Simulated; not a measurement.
Geometry optimisation of InMe3 (C3H9In).

```yaml
crystal:
  periodic: [false, false, false]
  atoms:
    - {symbol: C, position_ang: [2.234650, -0.004120, -0.013480]}
    - {symbol: C, position_ang: [-1.111640, 1.950380, -0.001950]}
    - {symbol: C, position_ang: [-1.125900, -1.947000, 0.012970]}
    - {symbol: In, position_ang: [-0.008190, -0.002070, -0.004220]}
    - {symbol: H, position_ang: [2.616480, -1.022280, -0.071410]}
    - {symbol: H, position_ang: [2.610030, 0.462750, 0.897490]}
    - {symbol: H, position_ang: [2.604070, 0.563060, -0.867630]}
    - {symbol: H, position_ang: [-1.680920, 2.055230, 0.921380]}
    - {symbol: H, position_ang: [-1.805930, 1.989240, -0.840830]}
    - {symbol: H, position_ang: [-0.410870, 2.780690, -0.081560]}
    - {symbol: H, position_ang: [-2.200370, -1.773860, -0.030520]}
    - {symbol: H, position_ang: [-0.892500, -2.499360, 0.922720]}
    - {symbol: H, position_ang: [-0.828910, -2.552680, -0.842960]}
basis:
  gaussian: {orbitals: def2-SVP}
hamiltonian: {xc: pbe, dispersion: d4}
scf: {lower_state_search: "off"}
output: {orbitals: {seedname: orbitals}}
relax: {f_tol: 0.02, max_steps: 100}
```

```sh
$ dft run in.yaml --threads 2 --pin off --events-out ev --progress --plain --max-ram 4352MiB
```

Shortened log:

```
Functional definition: PBE
mean field -8423.77117423 eV, -309.5678808159 hartree, gradient 3.8e-6 eV, S^2 0.000000; 0 other end points of the search recorded, 0 dependent functions left out
relax step   1: F+E_penalty+E_count = -8423.97285613 eV  Δ(F+E_penalty+E_count) = +0.000e0 eV  max|allowed force component| = 9.794e-1 eV/Å  Δτ_max = 0.0000 Å  (16 SCF iters, accepted)
mean field -8423.84350105 eV, -309.5705387773 hartree, gradient 1.5e-6 eV, S^2 0.000000; 0 other end points of the search recorded, 0 dependent functions left out
relax step   2: F+E_penalty+E_count = -8424.04991794 eV  Δ(F+E_penalty+E_count) = -7.706e-2 eV  max|allowed force component| = 1.757e-1 eV/Å  Δτ_max = 0.0820 Å  (18 SCF iters, accepted)
mean field -8423.85469407 eV, -309.5709501132 hartree, gradient 1.3e-6 eV, S^2 0.000000; 0 other end points of the search recorded, 0 dependent functions left out
relax step   3: F+E_penalty+E_count = -8424.05997341 eV  Δ(F+E_penalty+E_count) = -1.006e-2 eV  max|allowed force component| = 3.814e-2 eV/Å  Δτ_max = 0.0339 Å  (18 SCF iters, accepted)
mean field -8423.85499052 eV, -309.5709610077 hartree, gradient 1.6e-6 eV, S^2 0.000000; 0 other end points of the search recorded, 0 dependent functions left out
relax step   4: F+E_penalty+E_count = -8424.06010816 eV  Δ(F+E_penalty+E_count) = -1.347e-4 eV  max|allowed force component| = 4.144e-2 eV/Å  Δτ_max = 0.0123 Å  (19 SCF iters, accepted)
mean field -8423.85512514 eV, -309.5709659549 hartree, gradient 1.7e-6 eV, S^2 0.000000; 0 other end points of the search recorded, 0 dependent functions left out
relax step   5: F+E_penalty+E_count = -8424.06031741 eV  Δ(F+E_penalty+E_count) = -2.093e-4 eV  max|allowed force component| = 7.288e-4 eV/Å  Δτ_max = 0.0047 Å  (13 SCF iters, accepted)
Total energy: -8424.06036378 eV, -309.5785083358 hartree
Atom 0 at     2.193290    -0.015972    -0.014402 Å, force    -0.000544    -0.000073     0.000260 eV/Å
Atom 1 at    -1.082870     1.908370    -0.003769 Å, force     0.000303    -0.000431     0.000249 eV/Å
Atom 2 at    -1.110799    -1.892534     0.011341 Å, force     0.000137     0.000522     0.000310 eV/Å
Atom 3 at    -0.000703    -0.000191    -0.006242 Å, force     0.000605     0.000092    -0.000729 eV/Å
Atom 4 at     2.600512    -1.043926    -0.067386 Å, force    -0.000408    -0.000127     0.000022 eV/Å
Atom 5 at     2.571509     0.471725     0.907542 Å, force     0.000408     0.000269    -0.000302 eV/Å
Atom 6 at     2.571087     0.567197    -0.878863 Å, force    -0.000138     0.000038     0.000245 eV/Å
Atom 7 at    -1.672011     1.999438     0.931946 Å, force    -0.000547     0.000042    -0.000202 eV/Å
Atom 8 at    -1.797144     1.938718    -0.851648 Å, force     0.000004    -0.000404     0.000240 eV/Å
Atom 9 at    -0.396699     2.773735    -0.078868 Å, force     0.000206     0.000096    -0.000021 eV/Å
Atom 10 at    -2.205335    -1.731834    -0.026920 Å, force    -0.000123     0.000379    -0.000023 eV/Å
Atom 11 at    -0.863921    -2.459822     0.932226 Å, force    -0.000015    -0.000520    -0.000298 eV/Å
Atom 12 at    -0.806917    -2.514926    -0.854959 Å, force     0.000112     0.000117     0.000249 eV/Å
Dipole moment:    -0.000219    -0.000039     0.002275 e Å
Checks for a lower state left out: stability, starts, cluster_reference, orbital_swaps, neighbouring_geometries, increment
```

Hardware: 2 threads of Intel Xeon Platinum 8488C on a shared host. Wall time 5.5 s.

In the def2 sets In takes a core potential; there is no spin–orbit coupling.
